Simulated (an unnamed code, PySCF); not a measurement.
C3H9NSi, SMILES [SiH3][C@H]1CCN1. Atoms are numbered in the order given.

```xyz
14

Si     1.7408     0.2919     0.2585
C      0.0796    -0.3653    -0.3685
C     -0.9577    -0.9045     0.6462
C     -1.9817    -0.0464    -0.1137
N     -0.8747     0.7114    -0.6994
H      2.3769     1.1458    -0.7925
H      1.5190     1.1115     1.4878
H      2.6807    -0.8287     0.5867
H      0.2264    -1.1002    -1.1877
H     -1.1179    -1.9906     0.6695
H     -0.7844    -0.5438     1.6710
H     -2.6938     0.5492     0.4823
H     -2.5590    -0.6486    -0.8435
H     -0.9539     0.9591    -1.6827
```
Charge 0, spin multiplicity 1.

Geometry: PBE0-D3(BJ)/def2-SVP. The structure was generated by enumeration; whether it is a known compound was not checked.

Two levels are set side by side: PBE-D3(BJ)/def2-SVP (unnamed code) and PBE0-D3(BJ)/def2-SVP (unnamed code). Each level has its own optimised geometry; the coordinates shown are those of the second. Frequencies come from the Hessian of PySCF at each geometry. Differences are taken from unrounded values.

```tsv
quantity	PBE0-D3(BJ)	PBE-D3(BJ)	PBE-D3(BJ) minus PBE0-D3(BJ)
mean bond length (Å)	1.353	1.363	0.010
bond Si1–C2 (Å)	1.893	1.905	0.012
bond C2–C3 (Å)	1.548	1.558	0.010
bond C2–N5 (Å)	1.476	1.489	0.013
bond C3–C4 (Å)	1.537	1.547	0.010
bond C4–N5 (Å)	1.464	1.477	0.013
bond Si1–H6 (Å)	1.496	1.506	0.010
bond Si1–H7 (Å)	1.494	1.504	0.010
bond Si1–H8 (Å)	1.499	1.509	0.011
bond C2–H9 (Å)	1.110	1.120	0.009
bond C3–H10 (Å)	1.098	1.106	0.008
bond C3–H11 (Å)	1.100	1.108	0.008
bond C4–H12 (Å)	1.103	1.112	0.009
bond C4–H13 (Å)	1.108	1.118	0.009
bond N5–H14 (Å)	1.017	1.027	0.010
highest harmonic wavenumber (cm⁻¹)	3575	3437	-138
mean harmonic wavenumber (cm⁻¹)	1399	1350	-49
zero-point energy (kcal/mol)	72.00	69.47	-2.53
```

Exact exchange shortens and stiffens bonds; PBE has none. Differences between two approximate levels are no errors against the true value.
